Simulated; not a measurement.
All-electron atom: Cf46+ in [Kr] 4d10 4f6. Method: Dirac Kohn-Sham, relativistic LDA (MacDonald-Vosko exchange, VWN5 correlation), spin-unpolarised, spherical densities, finite nucleus; open shells fill j = l - 1/2 first; Fermi nuclear charge, rms radius 5.84 fm (estimated from 0.836 A^(1/3) + 0.57 fm); computed with a radial shooting solver on a logarithmic mesh with Libxc functionals.

Spin-orbit splittings of the eigenvalues, e(l+1/2) - e(l-1/2), with zeta = 2 splitting/(2l+1) and mean radii in bohr:

[
 {"shell": "2p", "occ.": "6", "splitting (eV)": "5180", "zeta (eV)": "3453", "<r> j=l-1/2": "0.04123", "<r> j=l+1/2": "0.05224"},
 {"shell": "3p", "occ.": "6", "splitting (eV)": "1227", "zeta (eV)": "818.2", "<r> j=l-1/2": "0.1249", "<r> j=l+1/2": "0.1442"},
 {"shell": "3d", "occ.": "10", "splitting (eV)": "241.8", "zeta (eV)": "96.73", "<r> j=l-1/2": "0.1238", "<r> j=l+1/2": "0.1294"},
 {"shell": "4p", "occ.": "6", "splitting (eV)": "368.3", "zeta (eV)": "245.6", "<r> j=l-1/2": "0.2748", "<r> j=l+1/2": "0.3069"},
 {"shell": "4d", "occ.": "10", "splitting (eV)": "70.51", "zeta (eV)": "28.20", "<r> j=l-1/2": "0.2961", "<r> j=l+1/2": "0.3048"},
 {"shell": "4f", "occ.": "6", "splitting (eV)": "21.31", "zeta (eV)": "6.089", "<r> j=l-1/2": "0.2785", "<r> j=l+1/2": "0.2824"}
]

Timing: the run behind this needed 0.12 s (wall time) on one thread (processor not recorded).
